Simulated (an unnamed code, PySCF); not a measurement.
Reaction R1 + R2 → P1, each structure at its B3LYP-D3(BJ)/def2-TZVP stationary point, reached from a drawn start; harmonic modes at that level show minima.
P1, H3O2 (SMILES O.[OH]) (charge 0, multiplicity 2):
```json
[
 {"atom": "O", "x (Å)": "-2.0786", "y (Å)": "0.2524", "z (Å)": "-0.1440"},
 {"atom": "H", "x (Å)": "-1.1211", "y (Å)": "0.0851", "z (Å)": "0.0158"},
 {"atom": "H", "x (Å)": "1.1803", "y (Å)": "-0.7568", "z (Å)": "-0.4077"},
 {"atom": "O", "x (Å)": "0.7268", "y (Å)": "-0.1759", "z (Å)": "0.2123"},
 {"atom": "H", "x (Å)": "1.2927", "y (Å)": "0.5953", "z (Å)": "0.3235"}
]
```
R1, H2O (SMILES O) (charge 0, multiplicity 1):
| atom | x (Å) | y (Å) | z (Å) |
|---|---|---|---|
| O | 0.0000 | 0.0000 | 0.3896 |
| H | 0.0000 | 0.7650 | -0.1949 |
| H | 0.0000 | -0.7650 | -0.1949 |
R2: OH (SMILES [OH]), charge 0, multiplicity 2.

P less R. No zero-point or thermal terms; singlets are restricted closed shells; open shells are unrestricted; no spin–orbit coupling. One arrangement of each flexible species, with no search for the lowest. No counterpoise correction.

Frozen-core correlation throughout. CBS(a, b) extrapolates the correlation energy as X⁻³ and adds the Hartree–Fock energy of set b.

Programs: unnamed code; PySCF for the D3/D4 terms. All values are computed, each at the level named.

The comparison value is -251.3 meV (MP2/CBS(aug-cc-pVTZ, aug-cc-pVQZ) + ΔCCSD(T)/aug-cc-pVDZ). It is a level with limits of its own, not the exact answer.

Q: Order these levels by how close they come to the comparison value for the reaction energy, closest first: BHLYP-D4/def2-TZVPPD, revPBE-D3(BJ)/def2-TZVPPD, SVWN5/def2-TZVPPD, PBE/def2-TZVPPD. Give each level's value less the comparison value.

A: PBE/def2-TZVPPD (-6.1 meV), BHLYP-D4/def2-TZVPPD (-17.0 meV), revPBE-D3(BJ)/def2-TZVPPD (29.4 meV), SVWN5/def2-TZVPPD (-151.4 meV)
